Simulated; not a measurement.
Species: Pb III. Configuration: [Kr] 4d10 4f14 5s2 5p5.75 5d10 6s2 6d0.25 (fractional occupations, a model configuration). Calculated with a radial shooting solver on a logarithmic mesh with Libxc functionals: Dirac Kohn-Sham, LDA (Slater exchange, Perdew-Wang correlation), spin-unpolarised, spherical densities, point nucleus; open shells fill j = l - 1/2 first.

X-ray form factor f0, the Fourier transform of the density (f0(0) = 80):

| sin(theta)/lambda (1/angstrom) | f0 (electrons) |
|---|---|
| 0.05 | 79.108 |
| 0.1 | 76.722 |
| 0.15 | 73.382 |
| 0.2 | 69.556 |
| 0.25 | 65.598 |
| 0.3 | 61.745 |
| 0.4 | 54.783 |
| 0.5 | 48.937 |
| 0.6 | 44.054 |
| 0.8 | 36.304 |
| 1 | 30.231 |
| 1.25 | 24.303 |
| 1.5 | 20.062 |
| 2 | 15.332 |

Time and hardware: the run behind this needed 0.17 s on one thread (processor not recorded).
